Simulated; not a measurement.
Ts12+, configuration [Rn] 5f13 6d6 (not the ground configuration).

Method: non-relativistic Kohn-Sham, PBE, spin-polarised, spherical densities, point nucleus; open shells are filled with parallel spins first (spin-orbit coupling, left out, can overturn this in heavy ions); relativity is left out, which matters for an element this heavy; computed with a radial shooting solver on a logarithmic mesh with Libxc functionals.

Energy parts (hartree):
total: -45362.4559
kinetic: 45355.8646
electron-nucleus: -106624.8009
Hartree: 16541.6963
exchange-correlation: -635.2158

Orbitals (lengths in bohr, moments of r in powers of bohr):
1s up: occ. 1; eigenvalue (hartree) -6088.745; <r> 0.01290
1s down: occ. 1; eigenvalue (hartree) -6088.745; <r> 0.01290
2s up: occ. 1; eigenvalue (hartree) -1115.565; <r> 0.05355
2s down: occ. 1; eigenvalue (hartree) -1115.547; <r> 0.05355
2p up: occ. 3; eigenvalue (hartree) -1087.823; <r> 0.04503
2p down: occ. 3; eigenvalue (hartree) -1087.809; <r> 0.04503
3s up: occ. 1; eigenvalue (hartree) -310.9650; <r> 0.1309
3s down: occ. 1; eigenvalue (hartree) -310.9410; <r> 0.1309
3p up: occ. 3; eigenvalue (hartree) -296.6710; <r> 0.1235
3p down: occ. 3; eigenvalue (hartree) -296.6487; <r> 0.1235
3d up: occ. 5; eigenvalue (hartree) -269.9408; <r> 0.1060
3d down: occ. 5; eigenvalue (hartree) -269.9187; <r> 0.1060
4s up: occ. 1; eigenvalue (hartree) -95.60506; <r> 0.2683
4s down: occ. 1; eigenvalue (hartree) -95.58889; <r> 0.2683
4p up: occ. 3; eigenvalue (hartree) -88.46664; <r> 0.2649
4p down: occ. 3; eigenvalue (hartree) -88.44960; <r> 0.2648
4d up: occ. 5; eigenvalue (hartree) -75.02725; <r> 0.2554
4d down: occ. 5; eigenvalue (hartree) -75.00726; <r> 0.2553
4f up: occ. 7; eigenvalue (hartree) -56.05090; <r> 0.2334
4f down: occ. 7; eigenvalue (hartree) -56.02713; <r> 0.2334
5s up: occ. 1; eigenvalue (hartree) -30.11197; <r> 0.5157
5s down: occ. 1; eigenvalue (hartree) -30.05457; <r> 0.5157
5p up: occ. 3; eigenvalue (hartree) -26.89155; <r> 0.5252
5p down: occ. 3; eigenvalue (hartree) -26.83387; <r> 0.5251
5d up: occ. 5; eigenvalue (hartree) -20.98851; <r> 0.5463
5d down: occ. 5; eigenvalue (hartree) -20.92921; <r> 0.5461
5f up: occ. 7; eigenvalue (hartree) -13.25424; <r> 0.5933
5f down: occ. 6; eigenvalue (hartree) -13.18981; <r> 0.5923
6s up: occ. 1; eigenvalue (hartree) -10.89413; <r> 0.9999
6s down: occ. 1; eigenvalue (hartree) -10.75744; <r> 0.9979
6p up: occ. 3; eigenvalue (hartree) -9.65884; <r> 1.049
6p down: occ. 3; eigenvalue (hartree) -9.51747; <r> 1.047
6d up: occ. 5; eigenvalue (hartree) -7.52380; <r> 1.169
6d down: occ. 1; eigenvalue (hartree) -7.37948; <r> 1.171

The highest occupied level is 6d down at -200.81 eV. The electron density at the nucleus is 1.165e+06 e/bohr^3. The spin density at the nucleus is -4.883 e/bohr^3 (1s -0.128, 2s -0.637, 3s -0.806, 4s -0.601, 5s 0.950, 6s -3.662). Summed over all electrons, <r^2> = 32.23 bohr^2, which gives a Langevin (diamagnetic) susceptibility term of -25.5 x 10^-6 cm^3/mol. Virial ratio -V/T = 2.00015. Spin moment in Bohr magnetons: 5.

Run time: the run behind this took 0.21 s of wall time on one thread (processor not recorded).
